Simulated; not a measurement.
Compare A (`C[SiH](O)O[SiH3]`) with its isomer B (`OC[SiH](O)[SiH3]`).

Gas-phase electronic energies from the program, PBE0-D4/def2-TZVP geometries. CBS: MP2 limit from def2 TZ/QZ plus the TZ coupled-cluster correction, frozen cores. Functionals use def2-TZVPP. B3LYP here is the variant with VWN-RPA as its local correlation; programs differ in this. One conformer a species, not always the lowest.

A:

```xyz
13

C     0.051    1.879    0.407
Si   -0.528    0.192    0.890
O     0.572   -0.384    1.968
O    -0.639   -0.788   -0.417
Si    0.196   -1.483   -1.636
H     0.088    2.537    1.279
H    -0.620    2.324   -0.331
H     1.054    1.833   -0.025
H    -1.885    0.195    1.493
H     0.371   -1.205    2.418
H     1.217   -0.545   -2.176
H    -0.758   -1.843   -2.714
H     0.881   -2.712   -1.156
```

B:

```xyz
13

O    -0.683   -1.089   -2.348
C    -1.031   -0.454   -1.125
Si    0.499    0.300   -0.319
O     1.688   -0.865   -0.363
Si    0.064    1.034    1.871
H     0.124   -1.594   -2.203
H    -1.536   -1.154   -0.442
H    -1.760    0.327   -1.362
H     1.010    1.407   -1.167
H     1.744   -1.471    0.376
H    -0.234   -0.137    2.746
H    -1.117    1.940    1.889
H     1.231    1.756    2.446
```

(1) Which is lower in electronic energy at CCSD(T)/CBS, and by how much? (Best estimate.)

(2) Give E(B) − E(A) in kcal/mol with B3LYP-D4, ωB97M-V, B2PLYP, MP2/def2-TZVPP, PBE-D4, B3LYP, CCSD/def2-TZVPP. (Estimate.)

Largest T1 diagnostic: 0.012.

Answers

(1) Computed: A, by 82.9 kcal/mol.

(2) The calculation gave: B3LYP-D4 81.0, ωB97M-V 82.5, B2PLYP 83.5, MP2/def2-TZVPP 86.4, PBE-D4 71.7, B3LYP 80.8, CCSD/def2-TZVPP 83.7. None reverses the order clearly.

From PBE to PBE0 (25 % exact exchange), in def2-TZVPP and without D4, E(B) − E(A) moves by +4.4 kcal/mol. In def2-TZVPP, CCSD(T) changes the Hartree–Fock value by −8.2 kcal/mol (the triples alone add −1.4 kcal/mol) and MP2 changes it by −4.2 kcal/mol.

Wall times of runs on species here (13 atoms): PBE-D4/def2-TZVPP single point (2 runs), 1.9 to 3.8 s each on 2 to 4 threads, plus one NVIDIA H100 GPU for one of the runs; CCSD(T)/def2-TZVPP single point (2 runs), 6.5 s to 5.1 min each on 2 to 4 threads, plus one NVIDIA H100 GPU for one of the runs. They ran on AMD EPYC 7R13 or Arm Neoverse V1. The hosts and some GPUs were shared, so the times are rough. The program was a development build.
